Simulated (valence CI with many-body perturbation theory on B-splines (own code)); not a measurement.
# Ra55+: key properties

Method: valence CI with perturbative core correlation (CI+MBPT): five valence electrons over a frozen Dirac-Fock core [Ar] 3d10, radial functions for each j: 11 s, 11 p, 10 d, 8 f, 5 g, 2 h, with the one-electron correlation potential Σ1, the two-electron term Σ2, the three-electron term Σ3, Breit, model QED; selected CI, second order for the rest, scaled by the run's own slope (own B-spline code, finite nucleus).

No measured spectrum was set against this ion. As an estimate, large intervals hold to a few tenths of a per cent, small ones and those within an open d or f shell to about a per cent. Among the levels kept, up to 2100 cm⁻¹ of a level comes from second order outside the variational space, and about a tenth of that is noise between levels of different J, which matters for small intervals.

Levels are named by their leading jj configuration (3d3/2^4 stands for four electrons in 3d with j = 3/2), which in mixed levels can hold well under half, so a name can repeat and another be missing.

Rates and lifetimes use the calculated energies. Strong lines usually hold to 10 to 20 %, long lifetimes can be off by a factor of two.

Q: What is the ground level?

A: (4s^2 4p1/2^2 4p3/2) J=3/2, composition 48 % 4s²4p³ ²P° + 27 % 4s²4p³ ²D° + 24 % 4s²4p³ ⁴S°, g = 1.343.

Q: What is the ionisation energy?

A: 3369.6 eV; NIST lists 3368 ± 5 eV (theoretical).

Q: Name the longest-lived excited levels whose lifetime is computed, and their main decay.

A: (4s^2 4p1/2 4p3/2 4d5/2) J=9/2 at 4005.2 × 10³ cm⁻¹ lives 187 ns, mostly by E2 to (4s^2 4p1/2^2 4d5/2) J=5/2; (4s^2 4p1/2 4p3/2^2) J=5/2 at 1948.3 × 10³ cm⁻¹ lives 30.7 ns, mostly by M1 to (4s^2 4p1/2^2 4p3/2) J=3/2; (4s^2 4p1/2 4p3/2^2) J=1/2 at 2019.9 × 10³ cm⁻¹ lives 13.0 ns, mostly by M1 to (4s^2 4p1/2^2 4p3/2) J=3/2.

Q: Among levels below 7507.8 × 10³ cm⁻¹, which E1 lines absorb most strongly from the ground level?

A: to (4s^2 4p1/2 4p3/2 4d3/2) J=5/2 at 2.669 nm, f = 0.784; to (4s^2 4p1/2 4p3/2 4d3/2) J=3/2 at 2.655 nm, f = 0.705; to (4s 4p1/2^2 4p3/2^2) J=3/2 at 3.153 nm, f = 0.301.

Q: How well does LS coupling describe the low levels?

A: Among the lowest 20 levels the leading LS term, summed over configurations, holds 55 % on average. For single configurations the figures are 54 % in LS and 97 % in jj coupling. Terms mix most in the J = 5/2 level at 2134.2 × 10³ cm⁻¹, where the leading one holds 34 %.

Q: Where does the other parity begin?

A: At (4s^2 4p1/2^2 4d3/2) J=3/2, 1654.0 × 10³ cm⁻¹.

Run time: a run of the calculation behind this took 5.4 min of wall time on one thread of Arm Neoverse V1. The host was shared with other jobs, which can slow a run.
